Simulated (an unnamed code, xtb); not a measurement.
**Loss of SiH4: SiH(SiH3)F2 → SiF2 + SiH4**

Species: SiH(SiH3)F2, singlet; SiF2 `F[Si]F`, singlet; SiH4 (silane) `[SiH4]`, singlet. 

Shapes, held fixed at every level: PBE0-D4/def2-TZVP. Programs: unnamed code, xtb 6.7.1. The zero-point and thermal change to 298 K, harmonic and unscaled (PBE0-D4/def2-TZVP), is -7.1 kJ/mol.

| level | kind | ΔH(298 K) (kJ/mol) | less CCSD(T)/CBS estimate | core time (sum over the molecules) |
| --- | --- | --- | --- | --- |
| GFN2-xTB | semi-empirical | +125.6 | +3.3 | – |
| HF/def2-SVP | Hartree–Fock | +112.3 | -10.0 | – |
| PBE-D4/def2-TZVPP | GGA | +123.7 | +1.4 | 8.4 s |
| PBE0-D4/def2-TZVPP | global hybrid | +136.7 | +14.4 | 8.6 s |
| wB97X-V/def2-TZVPP | range-separated hybrid | +129.4 | +7.1 | 27 s |
| B2PLYP/def2-TZVPP | double hybrid | +111.0 | -11.3 | 16 s |
| MP2/def2-TZVPP | perturbation theory | +123.8 | +1.5 | – |
| CCSD(T)/def2-TZVPP | coupled cluster or CI | +116.1 | -6.2 | 2.9 min |
| CCSD(T)/CBS estimate | coupled cluster or CI | +122.3 | 0.0 | 4.3 min |

The highest level, CCSD(T)/CBS estimate, gives ΔH(298 K) = +122.3 kJ/mol; the levels span +111.0 to +136.7. The column of differences is taken from that level and isn't an error. No measured value is set beside it here. The CBS estimate extrapolates MP2 from def2-TZVPP and def2-QZVPP and adds CCSD(T) − MP2 in the triple-zeta set, cores frozen. Core time is wall time times threads, on shared x86 and Arm servers, and rough.

Cost: 24 of the runs behind this (inputs of 3 to 8 atoms) took 1 to 2 threads of various AMD EPYC and Intel Xeon processors (where recorded). For example: PBE0-D4/def2-TZVP vibrational analysis in the unnamed code (3 runs), 4.3 s to 1.9 min each on 2 threads. Each time covers all that its run computed. Some hosts were shared with other jobs. The unnamed code was a development build.
